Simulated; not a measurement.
CdMe(vinyl) (C3H6Cd), relaxed as a singlet with RKS PBE-D4/def2-SVP, starting from the GFN2-xTB geometry. Force threshold 0.02 eV/Å.

In the def2 sets Cd takes a core potential; there is no spin–orbit coupling.

Start:

| atom | x (Å) | y (Å) | z (Å) |
| --- | --- | --- | --- |
| Cd1 | -0.267 | 0.805 | -0.935 |
| C2 | -2.135 | -0.357 | -0.741 |
| H3 | -2.493 | -0.241 | 0.285 |
| H4 | -1.877 | -1.408 | -0.895 |
| H5 | -2.948 | -0.104 | -1.416 |
| C6 | 1.716 | 0.827 | 0.009 |
| C7 | 1.781 | -0.048 | 1.002 |
| H8 | 2.617 | 1.404 | -0.197 |
| H9 | 0.930 | -0.672 | 1.287 |
| H10 | 2.676 | -0.206 | 1.602 |

(1) Estimate the energy that the relaxation releases and the steps that it takes.

(2) Does the start keep its bonding?

(3) Predict the relaxed structure.

Answers

(1) 0.54 eV, in 10 steps; 11 s on 4 threads of Arm Neoverse V1 on a shared host. No frequencies were taken in this run, so the end may be a saddle point.

(2) By distances, no bond broke or formed. The bond that changes most is Cd1–C2, from 2.21 to 2.12 Å (atoms count from 1).

(3) 
```csv
atom,x (Å),y (Å),z (Å)
Cd1,-0.396,0.140,-0.367
C2,-2.390,-0.329,-0.913
H3,-3.075,-0.184,-0.054
H4,-2.467,-1.383,-1.247
H5,-2.731,0.324,-1.742
C6,1.587,0.593,0.189
C7,2.246,-0.002,1.205
H8,2.143,1.367,-0.376
H9,1.794,-0.787,1.838
H10,3.289,0.263,1.468
```
Bond lengths: 2 × C–Cd 2.11 to 2.12 Å; 1 × C–C 1.35 Å; 6 × C–H 1.11 Å.
